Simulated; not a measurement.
Species: the beryllium ion Be3+. Configuration: 1s1. Method: non-relativistic Kohn-Sham, PBE, spin-unpolarised, spherical densities, point nucleus; without spin polarisation the odd electron is poorly described; computed with a radial shooting solver on a logarithmic mesh with Libxc functionals.

Normalised radial functions P(r) = r R(r), r in bohr:

r            1s
0.02916  0.4109
0.03394  0.4693
0.03951  0.5341
0.046    0.6058
0.05355  0.6841
0.06234  0.7686
0.07258  0.8587
0.08449  0.9528
0.09836  1.0490
0.1145   1.1445
0.1333   1.2355
0.1552   1.3176
0.1807   1.3852
0.2103   1.4326
0.2448   1.4535
0.285    1.4425
0.3318   1.3955
0.3863   1.3106
0.4497   1.1895
0.5236   1.0378
0.6095   0.8650
0.7096   0.6839
0.826    0.5086
0.9616   0.3520
1.119    0.2240
1.303    0.1292
1.517    0.0666

1s: eigenvalue -185.89 eV, 0 radial nodes, <r> = 0.384 bohr, 90 % of the charge inside 0.684 bohr.

The calculation behind this took 0.03 s (wall time) on one thread (processor not recorded).
